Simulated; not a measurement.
Isolated molecules relaxed with PBE0-D4/def2-TZVP; ΔE leaves out vibrations. CCSD(T)/CBS adds triple-zeta CCSD(T) − MP2 to the extrapolated MP2 energy (def2 sets, frozen cores). DFT in def2-TZVPP. B3LYP here is the variant with VWN-RPA as its local correlation; programs differ in this. Each species was taken in one conformer, which may not be the lowest.

`COB(N)[SiH3]` + `NC=C=C=O` → `COB(N)N` + `O=C=C=C[SiH3]`  (formal exchange of groups at a B–Si bond)

Question: Is it downhill or uphill in electronic energy at CCSD(T)/CBS, and by how much? (Estimate.)

Answer: The calculation gave: Downhill: ΔE = -0.86 eV.

Question: What do these levels give: PBE-D4, r2SCAN-D4, B3LYP-D4, ωB97X-V, B2PLYP, PBE, r2SCAN, B3LYP, CCSD(T)/def2-TZVPP, MP2/def2-QZVPP, SCS-MP2/def2-QZVPP, MP2/CBS(def2)? (Estimate.)

Answer: The calculation gave: PBE-D4 -0.43, r2SCAN-D4 -0.58, B3LYP-D4 -0.66, ωB97X-V -0.70, B2PLYP -0.71, PBE -0.43, r2SCAN -0.58, B3LYP -0.66, CCSD(T)/def2-TZVPP -0.83, MP2/def2-QZVPP -0.80, SCS-MP2/def2-QZVPP -0.86, MP2/CBS(def2) -0.81 eV.

Largest T1 diagnostic among the species: 0.019.

In def2-TZVPP, CCSD(T) changes the Hartree–Fock value by +0.13 eV (the triples alone add +0.07 eV) and MP2 changes it by +0.18 eV. From PBE to PBE0 (25 % exact exchange), in def2-TZVPP and without D4, ΔE moves by −0.13 eV.

Wall times of runs on species here (8 to 13 atoms): PBE-D4/def2-TZVPP single point (4 runs), 1.8 to 3 s each; r2SCAN-D4/def2-TZVPP single point (4 runs), 2.9 to 6 s each; MP2/def2-QZVPP single point (4 runs), 16 to 24 s each; PBE0-D4/def2-TZVP vibrational analysis (3 runs), 1.8 to 2.6 min each. They ran on 2 to 4 threads of various Arm Neoverse and Intel Xeon processors. The hosts were shared, and the program was a development build.
